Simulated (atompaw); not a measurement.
LDA (PW92) PAW (atompaw) dataset for N (Z = 7), scalar-relativistic all-electron reference.

```
Element                 : nitrogen
Generator               : atompaw 4.2.0.5
Type                    : PAW
Functional              : LDA (PW92)
Relativity              : scalar-relativistic
Frozen core             : [He]
Valence charge          : 5
Reference configuration : 2s2 2p2 (charge +1)
Partial waves           : 2s (bound): rc 2.10 bohr; 2s channel at 0.85 Ry: rc 0.90 bohr; 2p (bound): rc 2.10 bohr; 2p channel at 0.55 Ry: rc 2.10 bohr; 3d channel at 0.15 Ry: rc 2.10 bohr
Local potential         : bessel scheme, radius 1.50 bohr
Core correction         : smooth core density matched at 1.95 bohr
Augmentation charge     : besselshape compensation charge, radius 1.70 bohr; PAW radius 2.10 bohr; waves and projectors: custom rrkj gramschmidtortho
```

All-electron outer shells of the reference configuration (LDA (PW92), scalar-relativistic, ld1.x):

```
shell  level (eV)  outermost node (bohr)  outermost maximum (bohr)
   2s      -32.25                   0.32                      0.99
   2p      -20.82                      –                      0.91
```

Question: Does the generator finish with these settings?

Answer: No. atompaw 4.2.0.5 stopped with "atompaw: The overlap operator has at least one negative eigenvalue!": the overlap operator built from these waves and projectors is not positive definite.

Run time: the atompaw run behind this lasted 0.46 s of wall time on one thread (processor not recorded).
